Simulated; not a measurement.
Coupled-cluster diagnostics for Cr(C6H5SMe)(CO)3 (C₁₀H₈CrO₃S).

Geometry of the singlet (PBE-D4/def2-SVP):

Cartesian coordinates in Å:
```
Cr -0.6978 0.6277 -0.4691
C 0.3452 -0.6705 1.0416
S 0.4670 -2.4235 1.2351
C 1.6362 -2.9041 -0.0679
C -0.7936 -0.0462 1.6443
C -0.9452 1.3661 1.5772
C 0.0292 2.1790 0.9343
C 1.1271 1.5449 0.2906
C 1.3062 0.1326 0.3547
H 1.6665 -4.0098 -0.0370
H 2.6573 -2.5191 0.1211
H 1.2695 -2.5850 -1.0628
H -1.5677 -0.6663 2.1164
H -1.8429 1.8293 2.0114
H -0.1086 3.2658 0.8623
H 1.8522 2.1490 -0.2737
H 2.1606 -0.3266 -0.1563
C -0.2564 1.3590 -2.0841
O 0.0359 1.8337 -3.1120
C -2.4152 1.1845 -0.7598
O -3.5122 1.5469 -0.9364
C -1.0938 -0.9295 -1.3410
O -1.3196 -1.9378 -1.8889
```

Correlated methods freeze 23 core orbitals; core or outer-core shells of Cr are correlated, in sets that lack core-valence functions.

Task: Estimate the CCSD(T) correlation energy, the shares of MP2 and (T), T1 and the reference's ⟨S²⟩ for: charge 0, singlet, own geometry in def2-SVP; and the rough time on 2 threads of AMD EPYC 7R13 on a shared host and a share (18 GiB) of an NVIDIA H100 80GB HBM3.

Result: 
```csv
state,basis,correlation (eV),MP2 share (%),(T) share (%),T1,⟨S²⟩ (pure),wall time,remarks
"charge 0, singlet, own geometry",def2-SVP,-72.591,97.7,5.4,0.029,0.00 (0.00),15 s,restricted SCF unstable
```
Customary marks for T1 are 0.02 (closed shells), 0.045 (open shells) and about 0.05 (3d metals). T1 exceeds 0.02 in 1 of 1 rows and 0.045 in 0; the higher it lies, the less the single-reference result can be trusted.
